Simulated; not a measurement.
`C[SiH2][GeH2][F]` → `[CH3][GeH2][F]` + `[SiH2]`  (silylene formation by 1,1-elimination)

Gas-phase electronic energies from the program, PBE0-D4/def2-TZVP geometries. CCSD(T)/CBS is the MP2 limit (def2-TZVPP, def2-QZVPP) plus CCSD(T) − MP2 in def2-TZVPP, frozen cores. This one scheme is used for every species. Functionals use def2-TZVPP. B3LYP here is the variant with VWN-RPA as its local correlation; programs differ in this. For Ge outer-core shells are correlated without core-valence functions, which leaves a few kJ/mol of doubt a bond. Scalar relativity is left out up to krypton. One conformer a species, not always the lowest.

`C[SiH2][GeH2][F]`:

Cartesian coordinates in Å:
```
C 1.210 -0.634 1.067
Si -0.210 0.536 0.730
Ge -1.057 0.175 -1.471
F 0.344 0.231 -2.529
H 1.996 -0.498 0.322
H 0.877 -1.673 1.024
H 1.635 -0.451 2.056
H 0.223 1.956 0.830
H -1.332 0.325 1.687
H -1.670 -1.220 -1.705
H -2.015 1.254 -2.010
```

`[CH3][GeH2][F]`:

```xyz
8

C     0.144    0.883   -0.538
Ge   -0.055   -0.802    0.394
F    -1.196   -0.519    1.688
H     0.852    0.777   -1.363
H     0.515    1.646    0.147
H    -0.818    1.202   -0.939
H     1.236   -1.278    1.081
H    -0.679   -1.910   -0.469
```

`[SiH2]`:

Z-matrix (Å, degrees):
```
Si
H 1 1.525
H 1 1.525 2 91.2
```

Question: Is it downhill or uphill in electronic energy at CCSD(T)/CBS, and by how much? (An estimate is asked.)

Answer: the program gave: Uphill: ΔE = +2.58 eV.

Question: What do these levels give: BLYP-D4, r2SCANh-D4, BHLYP-D4, PBE0, B3LYP, CCSD/def2-TZVPP? (Estimate.)

Answer: The calculation gave: BLYP-D4 2.52, r2SCANh-D4 2.85, BHLYP-D4 2.65, PBE0 2.73, B3LYP 2.46, CCSD/def2-TZVPP 2.44 eV.

Largest T1 diagnostic among the species: 0.014.

From PBE to PBE0 (25 % exact exchange), in def2-TZVPP and without D4, ΔE moves by +0.06 eV. The D4 term adds +0.13 eV with B3LYP and +0.07 eV with PBE0; it sums over pairs of atoms, weighted by their polarisabilities, and B3LYP, whose exchange is more repulsive, gets the larger term.

Wall-clock times of runs on species here (3 to 11 atoms): BLYP-D4/def2-TZVPP single point (3 runs), 0.25 to 2.1 s each on 2 to 4 threads; PBE0-D4/def2-TZVPP single point (3 runs), 0.25 to 2.8 s each on 2 to 4 threads; CCSD(T)/def2-QZVPP single point, 2.1 s on 2 threads; PBE0-D4/def2-TZVP relaxation (3 runs), 1.3 to 41 s each on 2 to 4 threads; MP2/def2-QZVPP single point (2 runs), 13 to 20 s each on 2 to 4 threads; PBE0-D4/def2-TZVP vibrational analysis (3 runs), 0.9 s to 2.4 min each on 2 to 4 threads. The processor was Arm Neoverse V2 (where recorded). Some hosts were shared, and the program was a development build.
